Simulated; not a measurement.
Basis sets compared for CdI2(tzH)2 (C₄H₆CdI₂N₆). Total charge 0; singlet. Geometry PBE-D4/def2-SVP. The program on 6 threads of Intel Xeon on a shared host; times are rough, and most runs start from earlier orbitals.

```xyz
19

Cd    1.712    0.156   -1.023
I     2.790    2.629   -0.698
I     2.257   -2.169   -2.318
N    -0.584    0.328   -1.650
C    -1.189   -0.457   -2.590
C    -2.493   -0.006   -2.721
N    -2.567    1.028   -1.833
N    -1.414    1.230   -1.186
H    -0.641   -1.271   -3.082
H    -3.334   -0.321   -3.345
H    -3.364    1.637   -1.626
N     1.217   -0.271    1.272
C     1.655    0.498    2.313
C     1.222   -0.110    3.481
N     0.547   -1.211    3.039
N     0.544   -1.308    1.705
H     2.232    1.414    2.132
H     1.336    0.138    4.540
H     0.076   -1.934    3.590
```

In the def2 sets Cd, I take a core potential; there is no spin–orbit coupling.

Binding counts from free atoms (Cd singlet, I doublet, N quartet, C triplet, H doublet) in the same basis, without a counterpoise term.

| level | functions | energy (Eh) | HOMO (eV) | LUMO (eV) | binding per atom (eV) | wall time |
| --- | --- | --- | --- | --- | --- | --- |
| PBE-D4/def2-SVP | 253 | -1246.8458 | -4.92 | -2.11 | 4.28 | 6.5 s |
| PBE0-D4/def2-SVP | 253 | -1246.8903 | -6.06 | -1.15 | 4.11 | 13 s |

**Question.** Estimate the rows for PBE-D4/def2-TZVP, PBE0-D4/def2-TZVP.

**Answer.** 
| level | functions | energy (Eh) | HOMO (eV) | LUMO (eV) | binding per atom (eV) | wall time |
| --- | --- | --- | --- | --- | --- | --- |
| PBE-D4/def2-TZVP | 486 | -1247.4367 | -5.12 | -2.19 | 4.21 | 14 s |
| PBE0-D4/def2-TZVP | 486 | -1247.4765 | -6.21 | -1.20 | 4.05 | 41 s |
